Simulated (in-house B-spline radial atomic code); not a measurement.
RPA and G0W0 for He⁺, 1s1, highest spin, as one setting changes: the share of exact exchange in the PBE hybrid start. A dash marks a level of low quasi-particle weight. Computed with an all-electron radial atomic-structure program (B-spline basis): all electrons, non-relativistic, point nucleus, each spin shell either full or empty, empty states to l = 9 with an (l + 1/2)⁻⁴ tail; G0W0 by contour deformation at full frequency.

With one electron the exact correlation energy is zero, so what RPA and GW give is self-correlation.

```json
{"share of exact exchange in the PBE hybrid start": "0", "mean-field level (eV)": "-42.04", "G0W0 level (eV)": "1s up -53.76", "RPA correlation (Eh)": "-0.022073"}
{"share of exact exchange in the PBE hybrid start": "0.1", "mean-field level (eV)": "?", "G0W0 level (eV)": "?", "RPA correlation (Eh)": "?"}
{"share of exact exchange in the PBE hybrid start": "0.2", "mean-field level (eV)": "-44.54", "G0W0 level (eV)": "1s up -53.98", "RPA correlation (Eh)": "-0.02109"}
{"share of exact exchange in the PBE hybrid start": "0.3", "mean-field level (eV)": "-45.80", "G0W0 level (eV)": "1s up -54.06", "RPA correlation (Eh)": "-0.020637"}
{"share of exact exchange in the PBE hybrid start": "0.4", "mean-field level (eV)": "?", "G0W0 level (eV)": "?", "RPA correlation (Eh)": "?"}
{"share of exact exchange in the PBE hybrid start": "0.5", "mean-field level (eV)": "-48.33", "G0W0 level (eV)": "1s up -54.19", "RPA correlation (Eh)": "-0.0198"}
{"share of exact exchange in the PBE hybrid start": "0.6", "mean-field level (eV)": "-49.60", "G0W0 level (eV)": "1s up -54.25", "RPA correlation (Eh)": "-0.019412"}
{"share of exact exchange in the PBE hybrid start": "0.7", "mean-field level (eV)": "-50.87", "G0W0 level (eV)": "1s up -54.29", "RPA correlation (Eh)": "-0.019042"}
{"share of exact exchange in the PBE hybrid start": "0.8", "mean-field level (eV)": "-52.14", "G0W0 level (eV)": "1s up -54.34", "RPA correlation (Eh)": "-0.018688"}
{"share of exact exchange in the PBE hybrid start": "0.9", "mean-field level (eV)": "-53.42", "G0W0 level (eV)": "1s up -54.37", "RPA correlation (Eh)": "-0.01835"}
{"share of exact exchange in the PBE hybrid start": "1", "mean-field level (eV)": "-54.70", "G0W0 level (eV)": "1s up -54.40", "RPA correlation (Eh)": "-0.018027"}
```

Question: What belongs in the row for 0.4?

Answer: mean-field level (eV): -47.06; G0W0 level (eV): 1s up -54.13; RPA correlation (Eh): -0.020208.

Question: What belongs in the row for 0.1?

Answer: mean-field level (eV): -43.29; G0W0 level (eV): 1s up -53.87; RPA correlation (Eh): -0.021568.

Question: At what share of exact exchange does G0W0 leave the highest level unchanged?

Answer: Near 0.98, where the shift changes sign (-0.954 eV at 0.9, +0.294 eV at 1).

Run times: 11 timed runs behind this took 0.1 to 0.2 s of wall time each (median 0.2 s), on one thread (processor not recorded).
